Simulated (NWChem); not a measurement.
AlNH₃Cl₂F; SMILES of its parts N.[F][Al]([Cl])[Cl]

```xyz
8

Al     0.1892     0.2308     0.0163
F      1.3312     1.4291     0.2608
Cl    -0.6653     0.1366    -1.9185
Cl    -1.0613    -0.2173     1.6649
N      1.4215    -1.3570    -0.0043
H      1.1907    -2.0142     0.7435
H      1.3720    -1.8523    -0.8969
H      2.3840    -1.0405     0.1333
```
Atoms are numbered in this order, from 1.

Results from NWChem. Pople sets run with spherical d functions. The geometry was optimised at PBE0/def2-SVP. Atomic charges in e: unrestrained fits to the electrostatic potential beside Mulliken populations; buried atoms are poorly determined by the fit.

For level Hartree-Fock/6-31G*:

```
Property      Value
------------  -----
ESP Al1        1.06
Mulliken Al1   1.17
Mulliken F2   -0.60
ESP N5        -0.67
Mulliken N5   -1.10
```

### Question
How do the values read with level B3LYP/def2-SVP instead?

### Answer
- ESP Al1: 0.77
- Mulliken Al1: 0.77
- Mulliken F2: -0.41
- ESP N5: -0.50
- Mulliken N5: -0.20
